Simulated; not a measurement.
The numbers below are computed, except where a source is named.
Problem. All-electron atom: the dubnium ion Db3+ in [Rn] 5f14 6d2. Level of theory: Dirac Kohn-Sham, BLYP, spin-unpolarised, spherical densities, finite nucleus; open shells are shared between the two j in proportion to 2j + 1; Fermi nuclear charge, rms radius 5.96 fm (estimated from 0.836 A^(1/3) + 0.57 fm) (a radial shooting solver on a logarithmic mesh with Libxc functionals). Some entries of the table are withheld. Estimate them.

orbital  occ.  eigenvalue (eV)  <r^2> (bohr^2)
1s1/2       2        -161114.0       0.0001759
2s1/2       2        -31765.49        0.002528
2p1/2       2        -30846.29        0.001673
2p3/2       4        -23273.16        0.002824
3s1/2       2              (1)         0.01652
3p1/2       2        -7926.690         0.01457
3p3/2       4        -6122.954         0.02056
3d3/2       4        -5435.390         0.01516
3d5/2       6        -5103.394         0.01671
4s1/2       2              (2)         0.07478
4p1/2       2        -2103.191             (3)
4p3/2       4        -1602.974             (4)
4d3/2       4        -1275.406         0.09432
4d5/2       6        -1189.492          0.1017
4f5/2       6        -758.0291         0.08960
4f7/2       8        -733.4944         0.09291
5s1/2       2        -574.1115          0.2982
5p1/2       2        -484.6997          0.3138
5p3/2       4        -349.3452          0.4204
5d3/2       4              (5)             (6)
5d5/2       6              (7)             (8)
6s1/2       2              (9)           1.381
6p1/2       2         -81.5310           1.659
6p3/2       4         -58.5677           2.425
5f5/2       6         -51.7615          0.9339
5f7/2       8         -48.4157          0.9914
6d3/2     0.8         -28.2888           4.654
6d5/2     1.2         -26.6617           5.161

Solution. 
(1) 3s1/2 eigenvalue (eV): -8364.866
(2) 4s1/2 eigenvalue (eV): -2312.024
(3) 4p1/2 <r^2> (bohr^2): 0.07317
(4) 4p3/2 <r^2> (bohr^2): 0.09803
(5) 5d3/2 eigenvalue (eV): -218.8039
(6) 5d3/2 <r^2> (bohr^2): 0.4942
(7) 5d5/2 eigenvalue (eV): -199.0858
(8) 5d5/2 <r^2> (bohr^2): 0.5360
(9) 6s1/2 eigenvalue (eV): -110.0117

The calculation behind this took 0.23 s of wall time on one thread (processor not recorded).
